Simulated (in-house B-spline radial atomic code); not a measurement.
Binding energies in Mc

NIST's tabulated ground configuration is [Rn] 5f14 6d10 7s2 7p3; each binding energy is the energy of the ion with one electron taken from that subshell, relaxed, less that of the parent. Level of theory: Dirac-Hartree-Fock, average of configuration, Fermi nucleus of rms radius 6.10357 fm; calculated with a radial B-spline atomic code at the basis-set limit. Energies include first-order Breit, QED and recoil terms.

```json
{"subshell": "3d3/2", "X-ray name": "M4", "binding energy (eV)": "7165", "-ε (eV)": "7233.6", "relaxation (eV)": "48.1"}
{"subshell": "3d5/2", "X-ray name": "M5", "binding energy (eV)": "6666.4", "-ε (eV)": "6726.7", "relaxation (eV)": "46.0"}
{"subshell": "4s", "X-ray name": "N1", "binding energy (eV)": "3402.7", "-ε (eV)": "3444.7", "relaxation (eV)": "25.8"}
{"subshell": "4d3/2", "X-ray name": "N4", "binding energy (eV)": "1850", "-ε (eV)": "1877.2", "relaxation (eV)": "23.3"}
{"subshell": "4d5/2", "X-ray name": "N5", "binding energy (eV)": "1711.6", "-ε (eV)": "1736.2", "relaxation (eV)": "22.3"}
{"subshell": "4f5/2", "X-ray name": "N6", "binding energy (eV)": "1177.2", "-ε (eV)": "1201.7", "relaxation (eV)": "24.2"}
{"subshell": "4f7/2", "X-ray name": "N7", "binding energy (eV)": "1137.1", "-ε (eV)": "1160.4", "relaxation (eV)": "23.7"}
{"subshell": "5s", "X-ray name": "O1", "binding energy (eV)": "927.7", "-ε (eV)": "945.2", "relaxation (eV)": "13.1"}
{"subshell": "5d3/2", "X-ray name": "O4", "binding energy (eV)": "375.2", "-ε (eV)": "386.0", "relaxation (eV)": "10.2"}
{"subshell": "5d5/2", "X-ray name": "O5", "binding energy (eV)": "339.3", "-ε (eV)": "349.1", "relaxation (eV)": "9.7"}
{"subshell": "6s", "X-ray name": "P1", "binding energy (eV)": "191.1", "-ε (eV)": "197.5", "relaxation (eV)": "5.4"}
{"subshell": "5f5/2", "X-ray name": "-", "binding energy (eV)": "124.1", "-ε (eV)": "132.4", "relaxation (eV)": "8.6"}
{"subshell": "5f7/2", "X-ray name": "-", "binding energy (eV)": "116.3", "-ε (eV)": "124.2", "relaxation (eV)": "8.4"}
{"subshell": "6d3/2", "X-ray name": "-", "binding energy (eV)": "28.57", "-ε (eV)": "31.36", "relaxation (eV)": "2.82"}
{"subshell": "6d5/2", "X-ray name": "-", "binding energy (eV)": "23.8", "-ε (eV)": "26.23", "relaxation (eV)": "2.52"}
{"subshell": "7s", "X-ray name": "-", "binding energy (eV)": "22.05", "-ε (eV)": "23.35", "relaxation (eV)": "1.17"}
{"subshell": "7p", "X-ray name": "-", "binding energy (eV)": "7.48", "-ε (eV)": "7.95", "relaxation (eV)": "0.45"}
```

Relaxation = -ε minus the binding energy without Breit, QED and recoil terms.

Emission lines follow as differences of binding energies, with λ = 12398.42 eV·Å / E:

| line | holes | energy (eV) | wavelength (Å) |
| --- | --- | --- | --- |
| M5-N7 | 3d5/2 → 4f7/2 | 5529.3 | 2.2423 |
| M4-N6 | 3d3/2 → 4f5/2 | 5987.8 | 2.0706 |

Q: What does it cost to remove both a 6s and a 6d5/2 electron?

A: 227.91 eV, which is 13.06 eV more than the two single binding energies together.

Q: What does it cost to remove both a 5f5/2 and a 6d3/2 electron?

A: 166.32 eV, which is 13.64 eV more than the two single binding energies together.

Q: What does it cost to remove both a 5f7/2 and a 6s electron?

A: 325.62 eV, which is 18.28 eV more than the two single binding energies together.

Run times: 37 timed runs behind this needed 2.9 to 3.7 s of wall time each (median 3.1 s), on one thread (processor not recorded).
